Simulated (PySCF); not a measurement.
CH5F2GaO, neutral, multiplicity 1. Atoms are numbered in the order given.

```xyz
10

Ga     0.3993    -0.5489     0.2921
H      1.2561    -1.7383    -0.1975
F      1.1071     0.8340     1.1621
F     -1.3032    -0.7411     0.7246
C     -1.2834     1.0491    -1.6881
O      0.0416     0.8454    -1.1936
H     -2.0113     1.0690    -0.8654
H     -1.5130     0.2032    -2.3471
H     -1.3182     1.9781    -2.2740
H      0.3408     1.6114    -0.6736
```
Charge 0, spin multiplicity 1.

The structure is a stationary point at PBE0-D3(BJ)/def2-SVP. The structure was generated by enumeration; whether it is a known compound was not checked.

Method: PBE0-D3(BJ)/def2-SVP in PySCF.

Frequencies are harmonic and unscaled.

Computed normal modes with their intensities:
| mode | ν (cm⁻¹) | IR (km/mol) | moving atoms (share of kinetic energy) |
|---|---|---|---|
| 1 | 87 | 6.3 | H 35 %, F 29 %, C 22 %, O 12 % |
| 2 | 108 | 4.5 | H 71 %, F 22 % |
| 3 | 133 | 5.6 | F 41 %, H 27 %, C 25 % |
| 4 | 190 | 13.2 | F 66 %, Ga 13 %, O 13 % |
| 5 | 216 | 41.2 | F 39 %, O 25 %, H 17 %, Ga 15 % |
| 6 | 234 | 9.0 | C 23 %, F 23 %, Ga 22 %, O 20 %, H 12 % |
| 7 | 353 | 54.2 | O 70 %, Ga 17 %, H 11 % |
| 8 | 547 | 83.9 | H 91 % |
| 9 | 592 | 134.7 | H 91 % |
| 10 | 651 | 41.3 | F 70 %, H 17 %, Ga 9 % |
| 11 | 683 | 109.3 | F 60 %, H 24 %, Ga 15 % |
| 12 | 699 | 87.3 | H 52 %, F 29 %, Ga 14 % |
| 13 | 1073 | 60.4 | C 46 %, O 37 %, H 17 % |
| 14 | 1110 | 91.9 | H 80 %, O 10 %, C 9 % |
| 15 | 1181 | 0.3 | H 76 %, C 18 % |
| 16 | 1353 | 57.4 | H 77 %, C 13 %, O 9 % |
| 17 | 1465 | 0.8 | H 88 %, C 11 % |
| 18 | 1467 | 12.4 | H 97 % |
| 19 | 1484 | 14.9 | H 97 % |
| 20 | 2077 | 91.2 | H 99 % |
| 21 | 3077 | 25.3 | H 97 % |
| 22 | 3189 | 5.1 | H 90 %, C 10 % |
| 23 | 3206 | 4.0 | H 90 %, C 10 % |
| 24 | 3751 | 151.5 | H 94 % |
